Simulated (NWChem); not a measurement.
GaH$_{5}$O$_{2}$; SMILES of its parts O.[OH][GaH2]

```xyz
8

Ga     0.2742     0.5041    -0.0001
H      0.7511     1.0466    -1.4008
H      0.8250     0.8213     1.4424
O     -1.5078    -0.1068     0.0678
H     -2.0280     0.1126    -0.7261
O      0.4763    -1.6513    -0.0775
H     -0.5325    -1.5323    -0.0289
H      0.7347    -2.0104     0.7939
```
Atoms are numbered in this order, from 1.

All runs: NWChem. Pople sets run with spherical d functions. Geometry: optimised at PBE-D3(BJ)/def2-SVP. Total energies compare along this basis series because the functional is fixed.

```
level         basis functions  energy (Ha)  highest occupied level (eV)  orbital gap (eV)  dipole (D)  relative time
------------  ---------------  -----------  ---------------------------  ----------------  ----------  -------------
PBE/3-21G                  50   -2067.5627                        -5.81              5.44        1.63              1
PBE/6-31G*                 70   -2077.5762                        -6.28              5.56        1.36              3
PBE/6-311G**              110   -2077.8900                        -6.49              5.55        1.29              5
```

Times are rough ratios from one shared machine.
